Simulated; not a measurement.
Results of a calculation; reference values are marked as such.
Species: Md+. Configuration: [Xe] 4f14 5d10 5f13 6s1.75 6p6 7s1.25 (fractional occupations, a model configuration). Code: a radial shooting solver on a logarithmic mesh with Libxc functionals. Model: scalar-relativistic Kohn-Sham, exchange-only LDA, spin-unpolarised, spherical densities, point nucleus.

Local quantities along the radius. ELF = 1/(1 + alpha^2) is the electron localisation function; alpha = (tau - tau_W)/tau_unif compares the Pauli kinetic energy density with that of the uniform gas; r v_xc is r times the local exchange-correlation potential (hartree bohr); s = |grad rho|/(2 (3 pi^2)^(1/3) rho^(4/3)) is the reduced gradient. tau is taken from the large components.

r (bohr)     ELF    alpha    r v_xc       s
0.0004963  1.000  0.01323  -0.08479   1.414
0.000689   1.000  0.01544   -0.1082   1.168
0.0009565  1.000  0.01856   -0.1373  0.9858
0.001338   0.999  0.02337   -0.1739  0.8518
0.001858   0.999  0.03092   -0.2168  0.7632
0.002579   0.998  0.04394   -0.2666  0.7105
0.00358    0.995  0.06865   -0.3215  0.6904
0.00497    0.986   0.1211   -0.3778  0.7014
0.0069     0.943   0.2462   -0.4295  0.7379
0.009655   0.753   0.5730   -0.4725  0.7672
0.0134     0.418    1.180   -0.5115  0.6741
0.01861    0.356    1.344   -0.5803  0.4067
0.02583    0.607   0.8041   -0.7004  0.2825
0.03585    0.749   0.5788   -0.8225  0.3728
0.04977    0.550   0.9045   -0.8831  0.4766
0.06965    0.360    1.332   -0.9530  0.2833
0.09669    0.652   0.7307    -1.132  0.2306
0.1342     0.585   0.8428    -1.203  0.4231
0.1863     0.342    1.389    -1.225  0.2331
0.2587     0.695   0.6631    -1.433  0.2462
0.3591     0.503   0.9933    -1.354  0.5299
0.5024     0.390    1.251    -1.271  0.2653
0.6975     0.631   0.7648    -1.369  0.3590
0.9682     0.457    1.090    -1.271  0.4908
1.344      0.488    1.024    -1.146  0.5791
1.866      0.403    1.218   -0.9426  0.9227
2.611      0.143    2.450   -0.6847   1.367
3.625      0.180    2.132   -0.5226   1.610
5.032      0.564   0.8791   -0.3750   3.051
6.985      0.678   0.6889   -0.1971   8.709
9.696      0.266    1.662  -0.06552   37.83

On this mesh the ELF has minima near r = 0.016, 0.070, 0.19, 0.42, 1.1, 3.1 bohr, which separate the shells, and maxima near 0.036 (0.75), 0.11 (0.70), 0.26 (0.69), 0.70 (0.63), 1.3 (0.49), 5.9 (0.68).

The run behind this took 0.21 s of wall time on one thread (processor not recorded).
